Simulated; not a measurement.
Total energies of In(AsMe3)H3 (C₃H₁₂AsIn) from the program at PBE0-D4/def2-TZVPD, gas phase (1 Eh = 27.2114 eV = 2625.5 kJ/mol). The reference geometry is relaxed at PBE-D4/def2-SVP.

```tsv
state	geometry	energy (Eh)
charge 0 singlet	reference	-2547.15960
charge -1 doublet	reference	-2547.13689
free In atom (doublet)	–	-190.11403
free As atom (quartet)	–	-2235.53925
free C atom (triplet)	–	-37.80543
free H atom (doublet)	–	-0.50104
```

In the def2 sets In takes a core potential; there is no spin–orbit coupling.

Question: Work out the vertical electron affinity, to the doublet.

Answer: E(charge 0 singlet) − E(charge -1 doublet) = -2547.15960 − (-2547.13689) = -0.02271 Eh = -0.62 eV; negative, so the extra electron isn't bound.

Question: What is the binding energy per atom against free atoms?

Answer: Atoms: 1 × (-190.11403) + 1 × (-2235.53925) + 3 × (-37.80543) + 12 × (-0.50104) = -2545.08205 Eh. Binding: -2545.08205 − (-2547.15960) = 2.07755 Eh = 56.53 eV, or 3.33 eV for each of 17 atoms (no zero-point energy, no counterpoise term).

At PBE0-D4/def2-TZVPD the highest occupied level of the charge -1 doublet lies above zero (up to 1.54 eV). By energy differences it is unbound by 0.62 eV (vertical, against the charge 0 singlet, at PBE0-D4/def2-TZVPD) and held by the finite basis.

Time and hardware: of two timed runs behind this (PBE0-D4/def2-TZVPD single point; inputs of 17 atoms), the shorter needed 12 s of wall time and the longer 77 s, on 4 threads of Arm Neoverse V1. Launch command: `dft run in.yaml --threads 4 --pin off --events-out ev --progress --plain --max-ram 4787MiB`. The hosts were shared, and the program was a development build.
